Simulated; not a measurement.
Consider the substitution at a C–F bond: trifluoromethane + `OC(F)(F)F` → `FC(F)OC(F)(F)F` + H–F.

Isolated molecules relaxed with PBE0-D4/def2-TZVP; ΔE leaves out vibrations. CBS: MP2 limit from def2 TZ/QZ plus the TZ coupled-cluster correction, frozen cores. This one scheme is used for every species. Functionals use def2-TZVPP. One conformer a species, not always the lowest.

```tsv
species	PBE0 energy (Eh)
`FC(F)F`	-338.06616
`OC(F)(F)F`	-413.26236
`FC(F)OC(F)(F)F`	-650.92051
H–F	-100.39405
```

Work out ΔE.

ΔE = (-650.92051) + (-100.39405) − (-338.06616) − (-413.26236) = 0.01396 Eh = +0.38 eV. CCSD(T)/CBS gives +0.25 eV.

Largest T1 diagnostic among the species: 0.012.

In def2-TZVPP, CCSD(T) changes the Hartree–Fock value by −0.16 eV (the triples alone add −0.02 eV) and MP2 changes it by −0.17 eV. The D4 term adds −0.08 eV with B3LYP and −0.04 eV with PBE0; it sums over pairs of atoms, weighted by their polarisabilities, and B3LYP, whose exchange is more repulsive, gets the larger term.

B3LYP here is the variant with VWN-RPA as its local correlation; programs differ in this.

Wall times of runs on species here: CCSD(T)/def2-TZVPP single point (4 runs), 0.25 to 26 s each. They ran on 2 to 4 threads of AMD EPYC 7R13 or Arm Neoverse V2 (where recorded), plus one NVIDIA H100 GPU for one of the runs. Some shared hosts and GPUs; development build.
